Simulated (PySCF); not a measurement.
Intended: H6Si2, charge +1, doublet, at a GFN2-xTB geometry (a state made from the parent by changing its charge; the spin is typed, not shown lowest), MP2/6-31G* run with PySCF.

Here is a job for PySCF.
```python
from pyscf import gto, scf, mp

mol = gto.M(
    atom='''
Si    0.01894810   -0.00753804    1.34261774
Si   -0.01894810    0.00753804   -1.34261774
H     0.04238232    1.42341562    1.61366679
H    -1.22761254   -0.70825227    1.61962187
H     1.25322158   -0.74221207    1.58441968
H    -0.01132274   -1.42350399   -1.61410563
H    -1.26883003    0.71535561   -1.58435019
H     1.21216140    0.73519710   -1.61925253
''',
    basis='6-31g*',
    charge=1,
    spin=1,
    verbose=4,
)

mf = scf.UHF(mol)
mf.max_cycles = 200
mf.conv_tol = 1e-2
mf.kernel()

pt = mp.MP2(mf)
pt.kernel()
print('E(MP2) = %.10f' % pt.e_tot)
mf.analyze()
```

Output, abridged:

```
PySCF version 2.14.0

[INPUT] verbose = 4
[INPUT] num. atoms = 8
[INPUT] num. electrons = 33
[INPUT] charge = 1
[INPUT] spin (= nelec alpha-beta = 2S) = 1
[INPUT] symmetry False subgroup None
[INPUT] Mole.unit = angstrom
[INPUT] Symbol           X                Y                Z      unit          X                Y                Z       unit  Magmom
[...]
nuclear repulsion = 85.2480132578057
number of shells = 28
number of NR pGTOs = 126
number of NR cGTOs = 48
basis = 6-31g*
ecp = {}

******** <class 'pyscf.scf.uhf.UHF'> ********
method = UHF
initial guess = minao
damping factor = 0
level_shift factor = 0
DIIS = <class 'pyscf.scf.diis.CDIIS'>
diis_start_cycle = 1
diis_space = 8
diis_damp = 0
SCF conv_tol = 0.01
SCF conv_tol_grad = None
SCF max_cycles = 50
direct_scf = True
direct_scf_tol = 1e-13
number electrons alpha = 17  beta = 16
<class 'pyscf.scf.uhf.UHF'> does not have attributes  max_cycles
Set gradient conv threshold to 0.1
init E= -580.741332443449

cycle= 1 E= -580.909780706806  delta_E= -0.168  |g|= 0.251  |ddm|= 1.44
cycle= 2 E= -580.975850658477  delta_E= -0.0661  |g|= 0.0561  |ddm|= 0.455
cycle= 3 E= -580.979974495119  delta_E= -0.00412  |g|= 0.0181  |ddm|= 0.0956
Extra cycle  E= -580.980486880099  delta_E= -0.000512  |g|= 0.00726  |ddm|= 0.0355
converged SCF energy = -580.980486880099  <S^2> = 0.75382869  2S+1 = 2.003825

******** <class 'pyscf.mp.ump2.UMP2'> ********
nocc = (np.int64(17), np.int64(16)), nmo = (48, 48)
E(UMP2) = -581.132085205536  E_corr = -0.151598325436624
E(SCS-UMP2) = -581.143900751897  E_corr = -0.163413871798135
E_corr(same-spin) = -0.0213509062220926
E_corr(oppo-spin) = -0.130247419214531
E(MP2) = -581.1320852055
**** SCF Summaries ****
Total Energy =                        -580.980486880098852
Nuclear Repulsion Energy =              85.248013257805695
One-electron Energy =                 -967.184560381645611
Two-electron Energy =                  300.956060243741092
Two-electron Coulomb Energy =          343.576203136694801
DFT Exchange-Correlation Energy =      -42.620142892953709
**** MO energy ****
                             alpha | beta                alpha | beta
[...]
To work with the spin densities directly, `use mulliken_meta_spin()` only printing them here.

 ** Mulliken spin pop alpha/beta on meta-lowdin orthogonal AOs **
 ** Mulliken Spin Density (per AO)  **
spin_pop of  0 Si 1s       -0.00000
spin_pop of  0 Si 2s        0.00001
spin_pop of  0 Si 3s        0.02767
[...]
spin_pop of  0 Si 4py       0.00019
spin_pop of  0 Si 4pz       0.00476
spin_pop of  0 Si 3dxy     -0.00009
spin_pop of  0 Si 3dyz      0.00017
spin_pop of  0 Si 3dz^2     0.00972
spin_pop of  0 Si 3dxz      0.00017
spin_pop of  0 Si 3dx2-y2   -0.00010
spin_pop of  1 Si 1s       -0.00000
spin_pop of  1 Si 2s        0.00001
spin_pop of  1 Si 3s        0.02767
spin_pop of  1 Si 4s        0.00083
spin_pop of  1 Si 2px      -0.00000
spin_pop of  1 Si 2py      -0.00000
spin_pop of  1 Si 2pz       0.00000
spin_pop of  1 Si 3px       0.00078
spin_pop of  1 Si 3py       0.00071
spin_pop of  1 Si 3pz       0.41957
spin_pop of  1 Si 4px       0.00019
spin_pop of  1 Si 4py       0.00019
spin_pop of  1 Si 4pz       0.00476
spin_pop of  1 Si 3dxy     -0.00009
spin_pop of  1 Si 3dyz      0.00017
spin_pop of  1 Si 3dz^2     0.00972
spin_pop of  1 Si 3dxz      0.00017
spin_pop of  1 Si 3dx2-y2   -0.00010
spin_pop of  2 H 1s        0.01152
spin_pop of  2 H 2s        0.00029
spin_pop of  3 H 1s        0.01152
spin_pop of  3 H 2s        0.00029
spin_pop of  4 H 1s        0.01152
spin_pop of  4 H 2s        0.00029
spin_pop of  5 H 1s        0.01152
spin_pop of  5 H 2s        0.00029
spin_pop of  6 H 1s        0.01152
spin_pop of  6 H 2s        0.00029
spin_pop of  7 H 1s        0.01152
spin_pop of  7 H 2s        0.00029
 ** Mulliken Spin Density (per atom)  **
spin density of  0 Si =      0.46459
spin density of  1 Si =      0.46459
spin density of  2 H =      0.01180
spin density of  3 H =      0.01180
spin density of  4 H =      0.01180
spin density of  5 H =      0.01180
spin density of  6 H =      0.01180
spin density of  7 H =      0.01180
 ** Mulliken pop alpha/beta on meta-lowdin orthogonal AOs **
 ** Mulliken pop       alpha | beta **
In total            17.00000 | 16.00000
 ** Mulliken atomic charges   ( Nelec_alpha | Nelec_beta ) **
charge of  0Si =      0.61176  (     6.92641      6.46183 )
charge of  1Si =      0.61176  (     6.92641      6.46183 )
charge of  2H =     -0.03725  (     0.52453      0.51272 )
charge of  3H =     -0.03725  (     0.52453      0.51272 )
charge of  4H =     -0.03725  (     0.52453      0.51272 )
charge of  5H =     -0.03725  (     0.52453      0.51272 )
charge of  6H =     -0.03725  (     0.52453      0.51272 )
charge of  7H =     -0.03725  (     0.52453      0.51272 )

WARN: System has nonzero charge 1; the dipole moment is origin-dependent.
Location of origin: [0. 0. 0.]

Dipole moment(X, Y, Z, Debye):  0.00000,  0.00000,  0.00000
```

Task: Find the mistake and give the fix.

Result: mf.max_cycles is no attribute (max_cycle is), and conv_tol is loose. The run ends without an error, but with the wrong result: -581.13209 Eh against -581.13145 Eh for the correct input (-0.397 kcal/mol). Signs: MP2 correlation energy -0.1516 Eh in place of -0.1508 Eh. Mend: drop both lines.
```diff
 mf = scf.UHF(mol)
-mf.max_cycles = 200
-mf.conv_tol = 1e-2
 mf.kernel()
```
